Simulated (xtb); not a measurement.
xtb input (GFN1-xTB):

```bash
xtb mol.xyz --gfn 1 --sp --chrg -1 --uhf 0
```
mol.xyz:
```
7

B     -0.79352937     0.07341225    -0.00687668
N      0.75829670    -0.18305443     0.03438040
H     -1.31063212    -0.66990919    -0.85355781
H     -1.11257612     1.25287133    -0.29288637
H     -1.28302308    -0.18833522     1.10157951
H      1.19392406     0.45212424     0.69991940
H      1.17187716     0.06756860    -0.86133418
```

End of the output:

```
         :::::::::::::::::::::::::::::::::::::::::::::::::::::
         ::                     SUMMARY                     ::
         :::::::::::::::::::::::::::::::::::::::::::::::::::::
         :: total energy              -7.471098654157 Eh    ::
         :: gradient norm              0.016268305980 Eh/a0 ::
         :: HOMO-LUMO gap              6.908011860932 eV    ::
         ::.................................................::
         :: SCC energy                -7.535260024973 Eh    ::
         :: -> electrostatic           0.166373022090 Eh    ::
         :: repulsion energy           0.065254747907 Eh    ::
         :: dispersion energy         -0.001093377092 Eh    ::
         :: halogen bond corr.         0.000000000000 Eh    ::
         :: add. restraining           0.000000000000 Eh    ::
         :: total charge              -1.000000000000 e     ::
         :::::::::::::::::::::::::::::::::::::::::::::::::::::

           -------------------------------------------------
          |                Property Printout                |
           -------------------------------------------------

    * Orbital Energies and Occupations

         #    Occupation            Energy/Eh            Energy/eV
      -------------------------------------------------------------
         1        2.0000           -0.4754294             -12.9371
         2        2.0000           -0.2870460              -7.8109
         3        2.0000           -0.2833319              -7.7099
         4        2.0000           -0.2150079              -5.8507
         5        2.0000           -0.1759445              -4.7877
         6        2.0000           -0.1628591              -4.4316
         7        2.0000           -0.1270613              -3.4575 (HOMO)
         8                          0.1268035               3.4505 (LUMO)
         9                          0.1819538               4.9512
        10                          0.1906700               5.1884
        11                          0.2192647               5.9665
        12                          0.2265502               6.1647
        13                          0.3824339              10.4066
        14                          0.4682710              12.7423
        15                          0.4978829              13.5481
        16                          0.5326333              14.4937
        17                          0.5421331              14.7522
        18                          0.7918466              21.5472
      -------------------------------------------------------------
Note: The following floating-point exceptions are signalling: IEEE_DENORMAL
normal termination of xtb
                  HL-Gap            0.2538648 Eh            6.9080 eV
             Fermi-level           -0.0001289 Eh           -0.0035 eV

  Mulliken/CM5 charges         n(s)   n(p)   n(d)
     1B     0.02067 -0.25867   0.852  2.127  0.000
     2N    -0.60150 -0.98660   1.478  4.124  0.000
     3H    -0.21205 -0.11540   1.212  0.000  0.000
     4H    -0.22525 -0.13319   1.225  0.000  0.000
     5H    -0.21205 -0.11540   1.212  0.000  0.000
     6H     0.11509  0.30463   0.885  0.000  0.000
     7H     0.11509  0.30463   0.885  0.000  0.000

Wiberg/Mayer (AO) data.
largest (>0.10) Wiberg bond orders for each atom

 ---------------------------------------------------------------------------
     #   Z sym  total        # sym  WBO       # sym  WBO       # sym  WBO
 ---------------------------------------------------------------------------
     1   5 B    3.700 --     3 H    0.942     5 H    0.942     4 H    0.925
                             2 N    0.874
     2   7 N    2.872 --     7 H    0.985     6 H    0.985     1 B    0.874
     3   1 H    0.971 --     1 B    0.942
     4   1 H    0.964 --     1 B    0.925
     5   1 H    0.971 --     1 B    0.942
     6   1 H    1.009 --     2 N    0.985
     7   1 H    1.009 --     2 N    0.985
 ---------------------------------------------------------------------------

Topologies differ in total number of bonds
Writing topology from bond orders to xtbtopo.mol

 dipole moment from electron density (au)
     X       Y       Z
   1.4312   0.5285  -0.1504  total (Debye):    3.897

           -------------------------------------------------
          | TOTAL ENERGY               -7.471098654157 Eh   |
          | GRADIENT NORM               0.016268305980 Eh/α |
          | HOMO-LUMO GAP               6.908011860932 eV   |
           -------------------------------------------------

------------------------------------------------------------------------
------------------------------------------------------------------------
 total:
 SCF:
```

It need not be the lowest isomer of its formula. Whether it binds its extra electron was not tested at this geometry.
